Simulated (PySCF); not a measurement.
## Radial density of Po (polonium, neutral)

UHF, [Xe] 4f14 5d10 6s2 6p4, high-spin 3P determinant. All numbers are calculated (PySCF 2.14, scalar relativity through the core potential, in aug-cc-pVDZ-PP with ECP60MDF (5s4p3d, 32 functions)). This is the valence pseudo-density: the core potential removes the inner electrons and smooths the orbitals near the nucleus.

```json
{"r (bohr)": "0.00931", "4πr²ρ (e/bohr)": "2.138e-05", "4πr²(ρα − ρβ)": "0.0000"}
{"r (bohr)": "0.0157", "4πr²ρ (e/bohr)": "5.652e-05", "4πr²(ρα − ρβ)": "0.0000"}
{"r (bohr)": "0.0264", "4πr²ρ (e/bohr)": "0.0001329", "4πr²(ρα − ρβ)": "0.0000"}
{"r (bohr)": "0.0443", "4πr²ρ (e/bohr)": "0.0002377", "4πr²(ρα − ρβ)": "0.0000"}
{"r (bohr)": "0.0746", "4πr²ρ (e/bohr)": "0.0003524", "4πr²(ρα − ρβ)": "0.0000"}
{"r (bohr)": "0.125", "4πr²ρ (e/bohr)": "0.001684", "4πr²(ρα − ρβ)": "0.0000"}
{"r (bohr)": "0.211", "4πr²ρ (e/bohr)": "0.02151", "4πr²(ρα − ρβ)": "0.0002"}
{"r (bohr)": "0.355", "4πr²ρ (e/bohr)": "0.5987", "4πr²(ρα − ρβ)": "0.0069"}
{"r (bohr)": "0.597", "4πr²ρ (e/bohr)": "11.72", "4πr²(ρα − ρβ)": "0.1264"}
{"r (bohr)": "1.00", "4πr²ρ (e/bohr)": "20.90", "4πr²(ρα − ρβ)": "-0.0312"}
{"r (bohr)": "1.69", "4πr²ρ (e/bohr)": "6.218", "4πr²(ρα − ρβ)": "0.5795"}
{"r (bohr)": "2.84", "4πr²ρ (e/bohr)": "2.151", "4πr²(ρα − ρβ)": "0.8042"}
{"r (bohr)": "4.78", "4πr²ρ (e/bohr)": "0.2820", "4πr²(ρα − ρβ)": "0.1167"}
{"r (bohr)": "8.04", "4πr²ρ (e/bohr)": "0.002856", "4πr²(ρα − ρβ)": "-0.0001"}
```

Energies and moments cover only the electrons outside the core potential. Spin-orbit coupling is strong in this species (close to jj coupling), so the high-spin LS determinant is a model state, not a physical level.

Where is the radial spin density 4πr²(ρα − ρβ) most negative, and why is it negative at all?

Around r = 1.00 bohr, down to -0.0312 e/bohr: exchange with the open shell polarises the paired shells in an unrestricted calculation.

Time and hardware: the PySCF run behind this took 0.07 s of wall time on one thread of AMD EPYC 9R45. The host was shared, so the time is rough. Work shared with other runs, such as the integrals, isn't counted.
